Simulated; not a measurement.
Gas-phase electronic energies from the program, PBE0-D4/def2-TZVP geometries. CCSD(T)/CBS is the MP2 limit (def2-TZVPP, def2-QZVPP) plus CCSD(T) − MP2 in def2-TZVPP, frozen cores. DFT in def2-TZVPP. Elements past krypton have def2 core potentials. For I outer-core shells are correlated without core-valence functions, which leaves a few kJ/mol of doubt a bond. Scalar relativity is left out up to krypton. Each species was taken in one conformer, which may not be the lowest.

Reaction (ligand exchange at a Cu–O bond): `C1=C[O][Cu-][O+]=C1` + HI → `[Cu][I]` + `O=C/C=C\O`

CCSD(T)/CBS gives -49.3 kJ/mol.

Another level gave -77.6 kJ/mol. Which?
A. HF/def2-TZVPP
B. LDA (SPW92)/def2-TZVPP
C. BHLYP-D4/def2-TZVPP
D. BHLYP/def2-TZVPP

A. HF/def2-TZVPP -77.6, BHLYP-D4 -55.0, LDA (SPW92) -34.7, BHLYP -59.7 kJ/mol.

What do rigid-rotor, harmonic-oscillator terms from PBE0-D4/def2-TZVP frequencies (298.15 K, 1 bar) make of the CCSD(T)/CBS value? (Best estimate.)

The program gave: ΔZPE = +15.3 kJ/mol, ΔH = -36.2 kJ/mol, ΔS = 17 J/(mol·K), ΔG = -41.4 kJ/mol.

Largest T1 diagnostic among the species: 0.025, so the coupled-cluster value is less sure than usual.

From BLYP to BHLYP (50 % exact exchange), in def2-TZVPP and without D4, ΔE moves by −14.4 kJ/mol. In def2-TZVPP, CCSD(T) changes the Hartree–Fock value by +39.8 kJ/mol (the triples alone add +5.7 kJ/mol) and MP2 changes it by +36.4 kJ/mol.

CCSD(T)/CBS has its own doubt, a few kJ/mol and more with outer-core shells, so smaller differences from it don't rank the levels.

Wall-clock times of runs on species here (2 to 9 atoms): PBE0-D4/def2-TZVPP single point (4 runs), 0.35 to 6.5 s each on 2 to 4 threads; CCSD(T)/def2-QZVPP single point, 2.6 s on 2 threads; MP2/def2-QZVPP single point, 17 s on 2 threads; PBE0-D4/def2-TZVP vibrational analysis (4 runs), 3.6 s to 3.8 min each on 2 to 4 threads. They ran on AMD EPYC 7R13 or Arm Neoverse V1 (where recorded). Some hosts were shared with other jobs. The program was a development build.
